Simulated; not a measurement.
Results of a calculation; reference values are marked as such.
Problem. The thorium ion Th8+ is in [Hg] 6p2. Code: a radial shooting solver on a logarithmic mesh with Libxc functionals. Model: non-relativistic Kohn-Sham, PBE, spin-polarised, spherical densities, point nucleus. Open shells are filled with parallel spins first. One electron is removed from 5d, 5p, 6p, 6s in turn, with full relaxation. Which removal costs least, and what does each cost?

Solution. 6p 110.22 eV; 6s 123.75 eV; 5d 199.77 eV; 5p 281.95 eV. The 6p electron leaves first.

Timing: 5 timed runs behind this took 0.17 to 0.19 s of wall time each (median 0.18 s), on one thread (processor not recorded).
